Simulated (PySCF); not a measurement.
**Pr(IV) with different ligands**

Computed with PySCF 2.14.0, PBE0, def2-SVP on the ligands, density fitting, scalar-relativistic core potentials, no spin-orbit coupling, vacuum. The metal has lcecp-2-SVP with ECP47. Each complex is relaxed within the symmetry of a template of the same shape. Distances are means of the shortest metal–ligand contacts, charges and spins Mulliken's; removal energies are rigid, with the ligand's formal charge and no counterpoise, so too large; for an anion taken off a cation in vacuum most of it is the attraction of opposite charges, and multiply charged cations can part far more cheaply with an electron moved from ligand to metal. lcecp potentials hold a fixed number of 4f electrons in the core, out of states, spins and gaps.

| complex | point group | M–first ligand (Å) | charge on M (e) | removal of one first-named ligand (eV) | strongest infrared band, degenerate modes summed (cm⁻¹) | unstable modes (below −25 cm⁻¹) |
| --- | --- | --- | --- | --- | --- | --- |
| [Pr(BH4)2]2+ | C2 | 2.073 | 1.35 | 21.73 | – | not given |
| [PrI2]2+ | C2v | 2.687 | 1.29 | 19.90 | 256 | 0 |
| [Pr(OCH3)2]2+ | C2 | 1.923 | 1.84 | 24.96 | – | 2 (soft) |
| [PrF2]2+ | C2v | 1.902 | 2.28 | 26.05 | 770 | 0 |
| [Pr(SH)2]2+ | C2v | 2.429 | 1.46 | 22.35 | 2581 | 0 |
| [Pr(NH2)2]2+ | C2v | 2.031 | 1.66 | 25.98 | – | 0 |

Task: A further member has point group C2, M–first ligand (Å) 2.183, charge on M (e) 1.59, removal of one first-named ligand (eV) 24.15, strongest infrared band, degenerate modes summed (cm⁻¹) 2913, unstable modes (below −25 cm⁻¹) 0. Which complex is it?

Result: [Pr(CH3)2]2+. The answer isn't unique; the calculation gave this one.

Members with unstable modes aren't minima as they stand: saddle points kept by symmetry or, where the modes are soft, flat surfaces and noise. Moved off a saddle point of the template and relaxed again: [Pr(OCH3)2]2+, [Pr(CH3)2]2+, [Pr(NH2)2]2+. One start shape was tried for each, so a minimum needn't be the lowest isomer. Oxidation states forced by the potential, rare, strongly oxidising or of another configuration in reality: [Pr(BH4)2]2+, [PrI2]2+, [Pr(OCH3)2]2+, [Pr(CH3)2]2+, [PrF2]2+, [Pr(SH)2]2+, [Pr(NH2)2]2+.

Cost: 27 timed runs behind this (inputs of 3 to 11 atoms) took 0.3 s to 5.4 min of wall time each (median 19 s), on 2 threads of various AMD EPYC, Arm Neoverse and Intel Xeon processors. The hosts were shared, so the times are rough.
